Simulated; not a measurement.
FH₃OSi₂, SMILES `F[Si]O[SiH3]`. Charge 0, multiplicity 1.

```json
{"atom": "F1", "x (Å)": "-0.8778", "y (Å)": "-0.1577", "z (Å)": "2.3555"}
{"atom": "Si2", "x (Å)": "0.7060", "y (Å)": "-0.3700", "z (Å)": "2.1054"}
{"atom": "O3", "x (Å)": "0.8182", "y (Å)": "-0.1862", "z (Å)": "0.4898"}
{"atom": "Si4", "x (Å)": "0.0087", "y (Å)": "0.1135", "z (Å)": "-0.9241"}
{"atom": "H5", "x (Å)": "1.0032", "y (Å)": "0.1107", "z (Å)": "-2.0225"}
{"atom": "H6", "x (Å)": "-1.0019", "y (Å)": "-0.9473", "z (Å)": "-1.1554"}
{"atom": "H7", "x (Å)": "-0.6564", "y (Å)": "1.4371", "z (Å)": "-0.8488"}
```

Task: What are the harmonic wavenumbers in cm⁻¹ at PBE0-D4/def2-TZVP (finite differences of forces, unscaled)? (An estimate is asked.)

Result: Computed: 23, 69, 125, 365, 603, 725, 729, 821, 952, 957, 968, 1077, 2240, 2244, 2251.

Task: Is this a minimum?

Result: Yes, all 15 modes are real.

Task: Give the ideal-gas thermochemistry at 298.15 K and 1 bar (rigid rotor, harmonic oscillator; point group Cs, symmetry number 1).

Result: Zero-point energy 84.6 kJ/mol; H(298) − E = 103.2 kJ/mol; entropy 342.4 J/(mol·K), of which translation 165.5, rotation 108.9, vibration 68.0; G(298) − E = 1.2 kJ/mol. Modes under 100 cm⁻¹ are hindered rotations or soft bends, so the harmonic entropy is rough.

Wall-clock times of runs on this molecule (7 atoms): PBE0-D4/def2-TZVP vibrational analysis, 80 s; PBE0-D4/def2-TZVP relaxation, 84 s. They ran on 2 threads (processor not recorded). The program was a development build.
